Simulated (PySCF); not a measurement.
## 29Si chemical shifts

Computational details: GIAO PBE0/pcSseg-1 shieldings, GFN2-xTB geometry, in PySCF 2.14 (one averaged value for each set of equivalent atoms, in vacuum, single conformer, relativity neglected).

Shieldings were converted by a linear fit to measured shifts: 29Si: δ = 279.94 − 0.822σ (rms 8.9 ppm, 72 shifts, 25.8 ppm with the 6 outliers that the fit left out vs TMS, solution or neat liquid). Occasional misses reach two or three times the rms, and more in compound classes unlike the fitted ones.

(1) Give the 29Si shifts of `C[Si](C)(CF)O[SiH2]N[SiH3]`, `C#CCC[Si@]1(F)C[SiH2][SiH2]1`, `C[C@@H](CF)[Si@]1(C)C[C@@H](F)C1`, `C#C[C@@H]1C[SiH2][SiH2][C@@H](F)[SiH2]1`, `CC(F)(F)[Si@@H](S)S[SiH3]`.

(2) Match the shifts 9.4, -29.4, -41.1 ppm to `C=CC[SiH2]CC`, `C[C@@H]1[C@@H](F)CC[Si@@H](C)[C@H]1F`, `CCCCS[SiH](Cl)Cl`.

## Answers

(1) 
```tsv
compound	environment	δ (ppm)
[CH3:1][Si:2]([CH3:3])([CH2:4][F:5])[O:6][SiH2:7][NH:8][SiH3:9]	Si2: silicon bonded to 3 C, O	-5.0
[CH3:1][Si:2]([CH3:3])([CH2:4][F:5])[O:6][SiH2:7][NH:8][SiH3:9]	Si7: silicon bonded to N, O, 2 H	-32.4
[CH3:1][Si:2]([CH3:3])([CH2:4][F:5])[O:6][SiH2:7][NH:8][SiH3:9]	Si9: silicon bonded to N, 3 H	-58.8
[CH:1]#[C:2][CH2:3][CH2:4][Si@:5]1([F:6])[CH2:7][SiH2:8][SiH2:9]1	Si5: silicon bonded to 2 C, F, Si, in a 4-membered ring	42.6
[CH:1]#[C:2][CH2:3][CH2:4][Si@:5]1([F:6])[CH2:7][SiH2:8][SiH2:9]1	Si9: silicon bonded to 2 Si, 2 H, in a 4-membered ring	-65.1
[CH:1]#[C:2][CH2:3][CH2:4][Si@:5]1([F:6])[CH2:7][SiH2:8][SiH2:9]1	Si8: silicon bonded to C, Si, 2 H, in a 4-membered ring	-67.5
C[C@@H](CF)[Si@]1(C)C[C@@H](F)C1	silicon bonded to 4 C, in a 4-membered ring	4.8
[CH:1]#[C:2][C@@H:3]1[CH2:4][SiH2:5][SiH2:6][C@@H:7]([F:8])[SiH2:9]1	Si9: silicon bonded to 2 C, 2 H, in a 6-membered ring	-36.6
[CH:1]#[C:2][C@@H:3]1[CH2:4][SiH2:5][SiH2:6][C@@H:7]([F:8])[SiH2:9]1	Si5: silicon bonded to C, Si, 2 H, in a 6-membered ring	-72.1
[CH:1]#[C:2][C@@H:3]1[CH2:4][SiH2:5][SiH2:6][C@@H:7]([F:8])[SiH2:9]1	Si6: silicon bonded to C, Si, 2 H, in a 6-membered ring	-73.5
[CH3:1][C:2]([F:3])([F:4])[Si@@H:5]([SH:6])[S:7][SiH3:8]	Si5: silicon bonded to C, 2 S, H	-5.7
[CH3:1][C:2]([F:3])([F:4])[Si@@H:5]([SH:6])[S:7][SiH3:8]	Si8: silicon bonded to S, 3 H	-52.6
```

(2) 9.4: CCCCS[SiH](Cl)Cl (silicon bonded to 2 Cl, S, H); -29.4: C[C@@H]1[C@@H](F)CC[Si@@H](C)[C@H]1F (silicon bonded to 3 C, H, in a 6-membered ring); -41.1: C=CC[SiH2]CC (silicon bonded to 2 C, 2 H).

Cost: 8 timed runs behind this (PBE0/pcSseg-1 NMR shielding; inputs of 16 to 24 atoms) needed 38 s to 2.3 min of wall time each (median 63 s), on one thread of various AMD EPYC, Arm Neoverse and Intel Xeon processors (where recorded). Some hosts were shared with other jobs, which can slow a run.
